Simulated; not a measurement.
Values are calculated unless marked as measured or tabulated.
All-electron atom: the neptunium ion Np37+ in [Kr] 4d10 4f10. Code: a radial shooting solver on a logarithmic mesh with Libxc functionals. Model: scalar-relativistic Kohn-Sham, PBEsol, spin-polarised, spherical densities, finite nucleus; open shells are filled with parallel spins first (spin-orbit coupling, left out, can overturn this in heavy ions); Fermi nuclear charge, rms radius 5.7436 fm. Some entries of the table are withheld. Estimate them.

orbital  occ.  eigenvalue (eV)  r(max) (bohr)
1s down     1        -120317.6       0.007975
1s up       1        -120317.6       0.007975
2s up       1        -23661.28        0.04752
2s down     1        -23661.01        0.04752
2p up       3        -19828.24        0.04070
2p down     3        -19827.99        0.04070
3s up       1        -6956.400         0.1344
3s down     1        -6950.784         0.1344
3p up       3        -5892.722         0.1374
3p down     3        -5886.773         0.1373
3d up       5        -4986.242         0.1122
3d down     5        -4981.591         0.1122
4s up       1        -2672.700            (1)
4s down     1        -2664.675            (2)
4p up       3        -2312.949         0.3148
4p down     3        -2305.491         0.3149
4d up       5              (3)         0.3147
4d down     5              (4)         0.3149
4f up       7        -1605.793         0.2665
4f down     3        -1597.269         0.2669

Answer. 
(1) 4s up r(max) (bohr): 0.2957
(2) 4s down r(max) (bohr): 0.2958
(3) 4d up eigenvalue (eV): -1962.232
(4) 4d down eigenvalue (eV): -1954.849

Cost: the calculation behind this took 0.2 s of wall time on one thread (processor not recorded).
